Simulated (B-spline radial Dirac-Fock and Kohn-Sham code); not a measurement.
Form factor and incoherent scattering function of Db²⁹⁺

System: dubnium as Db²⁹⁺, configuration [Xe] 4f14 5d8 (predicted ground configuration).

Calculated with a radial atomic solver, using relativistic Hartree-Fock (Dirac-Fock) wave functions, averaged over the configuration. f₀ is the Fourier transform of the spherical electron density, S the Waller-Hartree incoherent function, and s = sin θ/λ. The electron scattering factor follows from the Mott-Bethe formula f_e = 0.023934 Å⁻¹·(Z − f₀)/s².

```tsv
s (Å⁻¹)	f₀	S	f_e (Å)
0	76.000	0.000	–
0.09	75.459	0.438	87.288
0.11	75.195	0.650	58.956
0.13	74.880	0.900	42.657
0.15	74.515	1.188	32.427
0.18	73.880	1.683	22.989
0.21	73.142	2.249	17.290
0.25	72.011	3.097	12.633
0.29	70.727	4.034	9.754
0.34	68.935	5.300	7.467
0.4	66.562	6.906	5.750
0.48	63.133	9.113	4.349
0.56	59.545	11.319	3.469
0.66	55.051	14.010	2.744
0.78	49.920	17.120	2.167
0.92	44.574	20.594	1.709
1.09	39.150	24.561	1.327
1.28	34.301	28.556	1.033
1.51	29.623	32.675	0.791
1.79	25.006	36.814	0.598
2.11	20.794	40.837	0.453
2.49	17.186	45.065	0.339
2.94	14.530	49.498	0.251
```

f₀ starts at the number of electrons, 76, and has fallen to half at s ≈ 1.14 Å⁻¹. The sum of ⟨r²⟩ over the electrons is 9.124 bohr². For an ion f_e diverges as s goes to zero, because of the net charge.
